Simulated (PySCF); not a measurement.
Species: (OMe)2Al-NH-SiH3, C2H10AlNO2Si.
Bonds: Al1–O2, Al1–O4, Al1–N6, O2–C3, O4–C5, N6–Si7. Hydrogens: H8, H9, H10 on C3; H11, H12, H13 on C5; H14 on N6; H15, H16, H17 on Si7.

Method: PBE0-D3(BJ)/def2-SVP geometry optimisation, gas phase (PySCF 2.14.0); density fitting, grid level 1; the optimiser is geomeTRIC in internal coordinates, started from a GFN2-xTB structure with every atom displaced at random (about 0.03 Å).

Step 5: E = -22273.9025 eV
```
atom  x, y, z in Å  |  force x, y, z in eV/Å
Al1    -0.0772    0.4911    0.1887    0.046  -0.368  -0.056
O2     -0.9280   -0.9092   -0.1533   -0.076   0.176   0.046
C3     -1.1509   -2.2009   -0.5586   -0.089  -0.206  -0.052
O4     -0.8395    1.8137    0.8674    0.098   0.228   0.033
C5     -1.9724    2.4282    1.3591   -0.043  -0.014   0.012
N6      1.6725    0.5672   -0.1408   -0.026   0.089   0.008
Si7     2.6955   -0.6388   -0.8541    0.033   0.018   0.020
H8     -2.0559   -2.2734   -1.1903   -0.003   0.049   0.001
H9     -0.3121   -2.6169   -1.1474    0.030   0.003   0.029
H10    -1.3153   -2.8746    0.3047    0.048   0.033  -0.017
H11    -2.8646    1.7757    1.3187    0.008  -0.004   0.002
H12    -1.8291    2.7325    2.4129   -0.014  -0.016  -0.027
H13    -2.2053    3.3444    0.7853    0.001  -0.018   0.007
H14     2.1390    1.4455    0.0717    0.004   0.043   0.004
H15     3.0847   -0.3365   -2.2700    0.002   0.007  -0.013
H16     1.9610   -1.9368   -0.8477   -0.031  -0.031  -0.013
H17     3.9690   -0.8117   -0.0859    0.013   0.011   0.015
```

Step 6: E = -22273.9154 eV
```
atom  x, y, z in Å  |  force x, y, z in eV/Å
Al1    -0.0456    0.5348    0.1925    0.006  -0.421  -0.069
O2     -0.9534   -0.8401   -0.1211   -0.061   0.099   0.022
C3     -1.1714   -2.1399   -0.5167    0.004  -0.093   0.042
O4     -0.7844    1.8772    0.8733    0.090   0.212   0.038
C5     -1.9896    2.3716    1.3405    0.029  -0.010  -0.008
N6      1.6998    0.5620   -0.1592    0.070   0.065  -0.037
Si7     2.7118   -0.6574   -0.8738   -0.029   0.088   0.066
H8     -2.0740   -2.2159   -1.1473   -0.050   0.018  -0.031
H9     -0.3294   -2.5603   -1.0967    0.028   0.014  -0.004
H10    -1.3302   -2.8051    0.3539    0.011   0.033  -0.017
H11    -2.8141    1.6397    1.2569   -0.006  -0.003   0.005
H12    -1.9041    2.6628    2.4034   -0.028  -0.008  -0.010
H13    -2.2851    3.2753    0.7772   -0.018  -0.007   0.006
H14     2.1942    1.4290    0.0378   -0.029   0.068   0.031
H15     3.1554   -0.3145   -2.2636    0.006  -0.007  -0.016
H16     1.9400   -1.9307   -0.9299   -0.040  -0.049  -0.021
H17     3.9515   -0.8891   -0.0667    0.017   0.002   0.003
```

Step 7: E = -22273.9266 eV
```
atom  x, y, z in Å  |  force x, y, z in eV/Å
Al1    -0.0099    0.5765    0.2059   -0.007  -0.261  -0.050
O2     -0.9982   -0.7546   -0.0697   -0.029   0.019   0.007
C3     -1.2079   -2.0639   -0.4582    0.113   0.063   0.113
O4     -0.6957    1.9648    0.8822    0.000   0.007   0.007
C5     -1.9832    2.2821    1.3025    0.083   0.081  -0.010
N6      1.7266    0.5683   -0.1742    0.187   0.004  -0.094
Si7     2.7212   -0.6658   -0.8930   -0.053   0.136   0.092
H8     -2.1061   -2.1405   -1.0914   -0.075  -0.029  -0.056
H9     -0.3574   -2.4842   -1.0255   -0.002   0.019  -0.037
H10    -1.3624   -2.7194    0.4189   -0.037   0.011  -0.003
H11    -2.6978    1.4502    1.1650   -0.019   0.000   0.009
H12    -1.9820    2.5573    2.3719   -0.035  -0.013   0.027
H13    -2.3662    3.1543    0.7435   -0.044   0.000  -0.006
H14     2.2414    1.4284    0.0077   -0.087   0.035   0.046
H15     3.2412   -0.2708   -2.2417    0.008  -0.025  -0.014
H16     1.8973   -1.8999   -1.0437   -0.018  -0.027  -0.014
H17     3.9106   -0.9835   -0.0398    0.014  -0.021  -0.016
```

Step 8: E = -22273.9346 eV
```
atom  x, y, z in Å  |  force x, y, z in eV/Å
Al1    -0.0185    0.5267    0.2007   -0.075  -0.067   0.002
O2     -1.0075   -0.7991   -0.0799   -0.033  -0.056  -0.005
C3     -1.2465   -2.1031   -0.4706    0.120   0.103   0.075
O4     -0.7046    1.9191    0.8724    0.004   0.029   0.025
C5     -1.9667    2.3067    1.3083    0.091  -0.039  -0.052
N6      1.7204    0.5618   -0.1720    0.124  -0.014  -0.061
Si7     2.7565   -0.6373   -0.8861   -0.053   0.077   0.046
H8     -2.1498   -2.1587   -1.1006   -0.044  -0.030  -0.033
H9     -0.4064   -2.5361   -1.0441   -0.004   0.005  -0.031
H10    -1.4102   -2.7569    0.4055   -0.034   0.000   0.002
H11    -2.7212    1.5066    1.1962   -0.022   0.000   0.007
H12    -1.9400    2.5959    2.3741   -0.002   0.001   0.009
H13    -2.3228    3.1845    0.7396   -0.009   0.005   0.001
H14     2.1976    1.4398    0.0258   -0.059   0.024   0.029
H15     3.2529   -0.2426   -2.2445    0.008  -0.015  -0.002
H16     1.9740   -1.9021   -1.0235   -0.011  -0.008  -0.002
H17     3.9642   -0.9058   -0.0409    0.001  -0.016  -0.012
```

Problem. Estimate the geometry and energy of step 9. (The exact step hangs on the optimiser's Hessian estimate; all steps are aligned on step 8, rigid shifts and turns removed.)

Solution. E = -22273.9377 eV, largest force 0.072 eV/Å
```
atom  x, y, z in Å  |  force x, y, z in eV/Å
Al1    -0.0278    0.5093    0.2018   -0.022   0.028   0.005
O2     -1.0128   -0.8172   -0.0812   -0.033  -0.018   0.011
C3     -1.2426   -2.1201   -0.4767    0.050   0.048   0.011
O4     -0.6985    1.9115    0.8704    0.011  -0.017   0.005
C5     -1.9524    2.3171    1.3078    0.021  -0.030  -0.017
N6      1.7117    0.5686   -0.1687    0.061  -0.014  -0.034
Si7     2.7492   -0.6261   -0.8809   -0.011   0.016   0.007
H8     -2.1451   -2.1801   -1.1103   -0.004  -0.015  -0.008
H9     -0.3991   -2.5451   -1.0518   -0.012   0.000  -0.007
H10    -1.4085   -2.7771    0.3963   -0.013  -0.009   0.004
H11    -2.7191    1.5266    1.2061   -0.012   0.001   0.001
H12    -1.9182    2.6123    2.3718   -0.003   0.009   0.011
H13    -2.3019    3.1951    0.7355   -0.002   0.007   0.000
H14     2.1702    1.4543    0.0386   -0.035   0.000   0.010
H15     3.2470   -0.2387   -2.2412    0.003  -0.004   0.004
H16     1.9612   -1.8894   -1.0183    0.004   0.009   0.002
H17     3.9579   -0.9017   -0.0390   -0.004  -0.010  -0.005
```

The energy changes by -0.0031 eV. The first-order estimate −F·Δx gives -0.0049 eV and the mean of the old and new forces, exact on a quadratic surface, -0.0030 eV. The step makes an angle of 79° with the force vector and moves no atom by more than 0.034 Å.

The cost below is that of the whole optimisation. On Intel Xeon at 2.50 GHz, one thread, shared host with 64 logical CPUs at a one-minute load of 62, this took 7.6 min wall, 6.3 min CPU and 0.59 GiB of memory at its peak.
